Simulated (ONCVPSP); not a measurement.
**PBE ONCV dataset for caesium (Cs), scalar-relativistic all-electron reference.**

- Element: caesium (Cs)
- Generator: ONCVPSP 4.0.1
- Type: optimised norm-conserving Vanderbilt (ONCV)
- Functional: PBE
- Relativity: scalar-relativistic
- Frozen core: [Xe]
- Valence charge: 1
- Reference configuration: 6s1
- Partial waves: 6s: rc 3.35 bohr, ncon 4, nbas 7, qcut 2.2 1/bohr, 2 projectors, debl 0.8 Ha; p scattering state at 0.21 Ha: rc 2.85 bohr, ncon 4, nbas 8, qcut 3.2 1/bohr, 2 projectors, debl 2.1 Ha; d scattering state at 0.14 Ha: rc 2.55 bohr, ncon 4, nbas 7, qcut 4.4 1/bohr, 2 projectors, debl 2.6 Ha
- Local potential: polynomial inside 2.50 bohr (lpopt 5, dvloc0 -1 Ha)
- Core correction: polynomial model core, fcfact 0.7

All-electron outer shells of the reference configuration (PBE, scalar-relativistic, ld1.x):

```
shell  level (eV)  outermost node (bohr)  outermost maximum (bohr)
   6s       -2.09                   2.11                      4.80
```

(1) Is a potential produced?

## Answers

(1) No. ONCVPSP 4.0.1 stopped with "optimize: ERROR ps0norm > uunorm, code will stop": the continuity conditions at rc already need more norm inside rc than the all-electron wave has, so norm conservation cannot be met. It happened in the s channel.

Time and hardware: the ONCVPSP run behind this lasted 0.59 s of wall time on one thread (processor not recorded).
